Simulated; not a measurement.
Consider the ligand exchange at the Si–S bond: `CO[SiH2]S[SiH3]` + `[OH][Al]([OH])[F]` → `[OH][Al]([F])[O][SiH3]` + `CO[SiH2]S`.

Gas-phase electronic energies from the program, PBE0-D4/def2-TZVP geometries. CCSD(T)/CBS is the MP2 limit (def2-TZVPP, def2-QZVPP) plus CCSD(T) − MP2 in def2-TZVPP, frozen cores. This one scheme is used for every species. Each species was taken in one conformer, which may not be the lowest.

```json
{"species": "`CO[SiH2]S[SiH3]`", "CCSD(T)/CBS(def2) energy (Eh)": "-1094.05100"}
{"species": "`[OH][Al]([OH])[F]`", "CCSD(T)/CBS(def2) energy (Eh)": "-493.56273"}
{"species": "`[OH][Al]([F])[O][SiH3]`", "CCSD(T)/CBS(def2) energy (Eh)": "-783.88360"}
{"species": "`CO[SiH2]S`", "CCSD(T)/CBS(def2) energy (Eh)": "-803.74459"}
```

(1) Work out ΔE.

Largest T1 diagnostic among the species: 0.012.

Results:

(1) ΔE = (-783.88360) + (-803.74459) − (-1094.05100) − (-493.56273) = -0.01446 Eh = -38.0 kJ/mol.

From BLYP to BHLYP (50 % exact exchange), in def2-TZVPP and without D4, ΔE moves by −9.2 kJ/mol. Leaving LDA and LC-ωPBE aside and taking each functional with its dispersion term where it has one, the values, not all of them listed here, spread over 30.1 kJ/mol, from BHLYP-D4 to revPBE-D4.

Wall times of runs on species here (6 to 13 atoms): revPBE-D4/def2-TZVPP single point (4 runs), 1.5 to 3 s each on 2 to 4 threads; PBE0-D4/def2-TZVP vibrational analysis (4 runs), 42 s to 3.7 min each on 2 to 4 threads, plus one NVIDIA H100 GPU for one of the runs. They ran on AMD EPYC 7R13 or Arm Neoverse V2 (where recorded). Some hosts and some GPUs were shared, and the program was a development build.
